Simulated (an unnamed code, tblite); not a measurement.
Spin states of In3N4⁻ (the lowest singlet isomer of a short search), each relaxed with B3LYP-D4/def2-SVPD in the unnamed code. Electronic energies in the gas phase.

In the def2 sets In takes a core potential; there is no spin–orbit coupling. The xTB rows come from tblite. HOMO above LUMO, or a gap near zero within one spin, warns that the state may not be the lowest or that an electron is smeared out. The structure comes from a short search, and lower isomers may exist.

Singlet geometry (D3h within 0.1 Å):

Cartesian coordinates in Å:
```
In -1.844 1.895 0.323
In 0.387 -1.820 1.906
In 1.463 -0.069 -2.225
N -0.001 -0.001 -0.001
N 0.919 -0.945 -0.161
N -0.194 0.907 -0.950
N -0.730 0.034 1.108
```

Triplet geometry:

```xyz
7

In    1.659   -1.955    0.434
In   -2.043   -0.085   -1.946
In    0.269    1.557    2.231
N     0.082    0.164   -0.215
N    -0.995    0.939   -0.091
N     1.158    0.321    0.516
N    -0.131   -0.941   -0.929
```

Quintet geometry (C2 within 0.1 Å):

```tsv
atom	x (Å)	y (Å)	z (Å)
In1	0.0406	-2.8756	-0.1033
In2	-2.1803	1.7647	0.6634
In3	2.2865	1.1846	-0.5891
N4	-0.0079	-0.0032	-0.0010
N5	0.1277	1.2564	0.3604
N6	0.8981	-0.7216	-0.6323
N7	-1.1647	-0.6054	0.3020
```

⟨S²⟩: triplet 2.05 at PBE0-D4/def2-TZVPD (pure 2.00), quintet 6.03 at PBE0-D4/def2-TZVPD (pure 6.00).

Run but left out: HF/def2-TZVPD, PBE-QIDH/def2-TZVPD, MP2/def2-TZVPD (triplet: ⟨S²⟩ 2.27 to 2.54, where a pure state has 2.00); MP2/def2-TZVPD (quintet: ⟨S²⟩ 6.28, where a pure state has 6.00).

Only these spin states were relaxed. The triplet has other bonds than the singlet, so the gap mixes isomer and spin. The quintet has other bonds than the singlet, so the gap mixes isomer and spin.

| level | triplet − singlet (kcal/mol) | quintet − singlet (kcal/mol) | lowest of these | remarks |
| --- | --- | --- | --- | --- |
| GFN1-xTB | 54.5 | 124.6 | singlet | – |
| GFN2-xTB | 80.4 | 172.4 | singlet | – |
| PBE-D4/def2-TZVPD | 39.5 | 96.0 | singlet | HOMO above zero (quintet), HOMO above zero (triplet), gap within one spin near zero (quintet) |
| r2SCAN-D4/def2-TZVPD | 41.5 | 96.4 | singlet | HOMO above zero (quintet), HOMO above zero (triplet), gap within one spin near zero (quintet) |
| PBE0-D4/def2-TZVPD | 43.3 | 100.8 | singlet | HOMO above zero (quintet), HOMO above zero (triplet) |
| CAM-B3LYP-D4/def2-TZVPD | 45.6 | 107.9 | singlet | – |

Change of the quintet − singlet gap on mixing in exact exchange, in kcal/mol: PBE to PBE0 (25 % exact exchange) 4.7.

The xTB methods have no term that favours high spin, so they put low spin too low.

Wall time of the runs with 7 atoms in the input: PBE-D4/def2-TZVPD single point in the unnamed code (3 runs), 4.5 to 16 s each on 4 threads; r2SCAN-D4/def2-TZVPD single point in the unnamed code (3 runs), 12 to 31 s each on 4 threads; PBE0-D4/def2-TZVPD single point in the unnamed code (3 runs), 12 to 37 s each on 4 threads; CAM-B3LYP-D4/def2-TZVPD single point in the unnamed code (3 runs), 12 to 98 s each on 4 threads; B3LYP-D4/def2-SVPD relaxation in the unnamed code (3 runs), 19 s to 3.4 min each on 4 threads. They ran on Arm Neoverse V2. Each time covers all that its run computed. The hosts were shared, so the times are rough. The unnamed code was a development build.
